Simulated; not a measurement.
The gradient vanishes at this geometry of [GeH5]+ (point group C2v).

```xyz
6

Ge     0.3214     0.0000     0.3223
H     -0.1248     0.0000     1.7567
H      1.6574     0.0000    -0.3645
H     -0.6470     1.0661    -0.4913
H     -0.9334     0.0000    -0.7319
H     -0.6470    -1.0661    -0.4913
```
Charge +1, spin multiplicity 1.

Task: Minimum or saddle, according to Hartree-Fock/def2-TZVP, restricted?

Result: First-order saddle, 2023i cm⁻¹. Vibrational wavenumbers (cm⁻¹): 2023i, 728, 813, 823, 914, 1302, 1356, 1919, 1964, 2142, 2369, 2411. The lowest imaginary mode moves mainly H5, H4, H6. Stepping along it and relaxing lowers the energy by 172.0 kJ/mol: it ends as a complex of GeH3 + H2 (closest contact Ge1···H5 2.1 Å, total charge +1); an H2 unit (H5–H6 0.76 Å) sits side-on at Ge1, and the point group is then Cs (minimum). At the end point: Which piece holds the charge is not read from the run.
